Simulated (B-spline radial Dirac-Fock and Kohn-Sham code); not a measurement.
Relativistic shifts of the levels of Bk⁶²⁺

System: berkelium as Bk⁶²⁺ in the configuration [Ar] 3d10 4s2 4p5.

Both columns are ΔSCF binding energies of the configuration average from a radial finite-basis atomic code: non-relativistic Hartree-Fock with a point nucleus, and Dirac-Fock with a finite nucleus and the Coulomb interaction alone, averaged over the two j levels with weights 2j+1.

```tsv
shell	Hartree-Fock (eV)	Dirac-Fock (eV)	shift (eV)	shift (%)
1s	116514.9	136260.5	+19745.65	+16.95
2s	23618.6	29180.9	+5562.30	+23.55
3s	8657.7	10193.2	+1535.48	+17.74
3d	7823.5	7844.1	+20.57	+0.26
4s	4328.6	4886.0	+557.45	+12.88
4p	4185.0	4427.2	+242.29	+5.79
```

Relativity binds 1s, 2s, 3s, 3d, 4s, 4p more strongly, among those listed most of all 2s in relative terms.

Values without a named source are computed, but for edge energies of neutral atoms, which are taken from tables.
